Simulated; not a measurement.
C4H5, charge -1, singlet, geometry from GFN2-xTB (a gas-phase anion, which may not be bound at this level); MP2/6-31G run with an electronic-structure code.

A correct input:

Input for the program:
Input:
```yaml
crystal:
  periodic: [false, false, false]
  atoms:
    - {symbol: C, position_ang: [-0.01348128, 1.18155902, 0.44895058]}
    - {symbol: C, position_ang: [0.00640291, -1.09047136, 0.32460397]}
    - {symbol: C, position_ang: [0.75400431, 0.06221722, -0.26521490]}
    - {symbol: C, position_ang: [-0.75049844, 0.04972316, -0.27751056]}
    - {symbol: H, position_ang: [-0.01520664, 2.09591209, -0.26903994]}
    - {symbol: H, position_ang: [-0.00145211, -1.21255464, 1.40980063]}
    - {symbol: H, position_ang: [0.01870869, -2.05397794, -0.20208349]}
    - {symbol: H, position_ang: [1.39180994, -0.01229614, -1.15053042]}
    - {symbol: H, position_ang: [-1.37242485, -0.03525157, -1.17312134]}
basis:
  gaussian:
    orbitals: 6-31G
total_charge: -1
magnetization: {spin_polarized: false}
correlation: {method: mp2}
```

It converges to -154.43468 Eh.

Edit:
Input:
```diff
-    - {symbol: H, position_ang: [-1.37242485, -0.03525157, -1.17312134]}
+    - {symbol: H, position_ang: [-0.93707636, 0.02423074, -0.54619379]}
 basis:
```

Task: Predict the outcome of the edited job.

Result: Two atoms were placed far too close. The run ends without an error, but with the wrong result: -151.52665 Eh against -154.43468 Eh for the correct input (2.91 Eh).

Edit:
```diff
 total_charge: -1
-magnetization: {spin_polarized: false}
+magnetization: {spin_polarized: true, initial_magnetization: 1}
 correlation: {method: mp2}
```

Task: What happens when this is run?

Result: initial_magnetization was given the multiplicity, not the unpaired electrons. The program stops before any SCF cycle: `Error: a molecule whose nuclei and cores have a total charge of 29 cannot have a net charge of -1 together with 1 unpaired electrons`.

Edit:
```diff
     orbitals: 6-31G
-total_charge: -1
+total_charge: -1.5
 magnetization: {spin_polarized: false}
```

Task: What happens when this is run?

Result: The charge isn't a whole number. The program stops before any SCF cycle: `Error: invalid value for 'total_charge': a molecule in open space takes a whole number`.

Edit:
```diff
     orbitals: 6-31G
-total_charge: -1
-magnetization: {spin_polarized: false}
 correlation: {method: mp2}
```

Task: What happens when this is run?

Result: The charge and magnetization lines were left out, so the charge is 0 and the neutral doublet radical is computed at the anion's geometry. The run ends without an error, but with the wrong result: -154.47078 Eh against -154.43468 Eh for the correct input (-22.66 kcal/mol). Signs: <S^2> 0.75 in place of 0.00.
